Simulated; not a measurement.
Task: Coulomb parameter of the 5f shell of the plutonium ion Pu2+ in the model configuration [Rn] 5f4.5 7s1.5, as a second difference U = [E(n + 0.5) + E(n - 0.5) - 2 E(n)] / (0.5)^2 with all orbitals relaxed. "Bare": the charge of the atom changes with n. "Screened": the 7s shell takes up the change at fixed total charge, which measures U(5f,5f) + U(7s,7s) - 2 U(5f,7s). All-electron calculation, scalar-relativistic Kohn-Sham, PBE, spin-unpolarised, spherical densities, finite nucleus; Fermi nuclear charge, rms radius 5.8948 fm. Program: a radial shooting solver on a logarithmic mesh with Libxc functionals. Estimate both.

Result: U(bare) = 13.495 eV, U(screened by 7s) = 3.949 eV, against the Slater integral F0(5f,5f) = 19.467 eV with frozen orbitals.

Timing: 5 timed runs behind this needed 0.26 to 0.29 s of wall time each (median 0.26 s), on one thread (processor not recorded).
